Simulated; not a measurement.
Reactions of `C=C[SiH](S)Cl`.

Program: an electronic-structure code. Geometries: PBE0-D4/def2-TZVP. ΔE: electronic, gas phase. CBS: MP2 limit from def2 TZ/QZ plus the TZ coupled-cluster correction, frozen cores. This one scheme is used for every species. Functionals use def2-TZVPP. For Br outer-core shells are correlated without core-valence functions, which leaves a few kJ/mol of doubt a bond. Scalar relativity is left out up to krypton. One conformer a species, not always the lowest.

```json
{"reaction": "`C=C[SiH](S)Cl` + `[Cl][AlH][Cl]` → `C=[CH][Al]([Cl])[Cl]` + `S[SiH2]Cl`", "CCSD(T)/CBS(def2) (kJ/mol)": "-3"}
{"reaction": "`C=C[SiH](S)Cl` + HBr → `C=C[SiH](Cl)Br` + H₂S", "CCSD(T)/CBS(def2) (kJ/mol)": "-35"}
{"reaction": "`C=C[SiH](S)Cl` + H–F → `C=C[SiH](F)Cl` + H₂S", "CCSD(T)/CBS(def2) (kJ/mol)": "-78"}
{"reaction": "`C=C[SiH](S)Cl` + `BO` → `BO[SiH](S)Cl` + `C=C`", "CCSD(T)/CBS(def2) (kJ/mol)": "-84"}
{"reaction": "`C=C[SiH](S)Cl` + `S[SiH2]Cl` → `C=C[SiH](Cl)S[SiH2]Cl` + H₂S", "CCSD(T)/CBS(def2) (kJ/mol)": "-12"}
{"reaction": "`C=C[SiH](S)Cl` → `C=C` + `S[Si]Cl`", "CCSD(T)/CBS(def2) (kJ/mol)": "144"}
{"reaction": "`C=C[SiH](S)Cl` + H₂ → `C=C[SiH2]S` + HCl", "CCSD(T)/CBS(def2) (kJ/mol)": "?"}
{"reaction": "`C=C[SiH](S)Cl` + CH₄ → `C=C[SiH](C)S` + HCl", "CCSD(T)/CBS(def2) (kJ/mol)": "?"}
{"reaction": "`C=C[SiH](S)Cl` → `C=C(Cl)S[SiH3]`", "CCSD(T)/CBS(def2) (kJ/mol)": "?"}
{"reaction": "`C=C[SiH](S)Cl` → `C=CCl` + `[SiH]S`", "CCSD(T)/CBS(def2) (kJ/mol)": "328"}
```

Q: Fill in the missing values. (An estimate is asked.)

A: Computed: `C=C[SiH](S)Cl` + H₂ → `C=C[SiH2]S` + HCl: +84.1 kJ/mol; `C=C[SiH](S)Cl` + CH₄ → `C=C[SiH](C)S` + HCl: +103.7 kJ/mol; `C=C[SiH](S)Cl` → `C=C(Cl)S[SiH3]`: +211.5 kJ/mol.

Largest T1 diagnostic: 0.016, for `[SiH]S`.

Wall times of runs on species here (2 to 13 atoms): PBE0-D4/def2-TZVPP single point (22 runs), 0.05 to 7 s each on 2 to 4 threads, plus one NVIDIA H100 GPU for one of the runs; PBE0-D4/def2-TZVP vibrational analysis (19 runs), 0.15 s to 6.3 min each on 2 to 4 threads. They ran on various AMD EPYC, Arm Neoverse and Intel Xeon processors (where recorded). Some hosts and some GPUs were shared, and the program was a development build.
